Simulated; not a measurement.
Reactions of `C[O][SnH2][F]`.

Calculated with an electronic-structure code (gas phase, PBE0-D4/def2-TZVP geometries, no zero-point term in ΔE). CBS: MP2 limit from def2 TZ/QZ plus the TZ coupled-cluster correction, frozen cores. This one scheme is used for every species. def2 core potentials past Kr. For Sn outer-core shells are correlated without core-valence functions, which leaves a few kJ/mol of doubt a bond. Scalar relativity is left out up to krypton. Each species was taken in one conformer, which may not be the lowest.

Problem. Order these by ΔE at CCSD(T)/CBS, lowest first. (Estimate.)
A. `C[O][SnH2][F]` + `C=CC(N)=O` → `C=C(C)C(N)=O` + `[OH][SnH2][F]`
B. `C[O][SnH2][F]` + `C[CH2][Zn][NH2]` → `C[CH2][SnH2][F]` + `C[O][Zn][NH2]`
C. `C[O][SnH2][F]` + `OC[SiH](F)S` → `C[O][SnH2][SH]` + `OC[SiH](F)F`
D. `C[O][SnH2][F]` + `[CH3][AlH][SH]` → `[CH3][SnH2][F]` + `C[O][AlH][SH]`
E. `C[O][SnH2][F]` + NH₃ → `[NH2][SnH2][F]` + CH₃OH
F. `C[O][SnH2][F]` + `O[SiH2][SiH3]` → `[OH][SnH2][F]` + `CO[SiH2][SiH3]`
G. `C[O][SnH2][F]` + `[OH][SnH2][O][SiH3]` → `C[O][SnH]([F])[O][SiH3]` + `[OH][SnH3]`

Solution. D (-96.8 kJ/mol), C (-79.7 kJ/mol), A (-70.4 kJ/mol), B (-16.2 kJ/mol), F (-6.0 kJ/mol), G (+2.2 kJ/mol), E (+20.7 kJ/mol).

Largest T1 diagnostic: 0.016, for `C[O][Zn][NH2]`.

Wall times of runs on species here: PBE0-D4/def2-TZVP vibrational analysis (16 runs), 7.5 s to 3.6 min each. They ran on 2 to 4 threads of various AMD EPYC and Arm Neoverse processors (where recorded). Some shared hosts; development build.
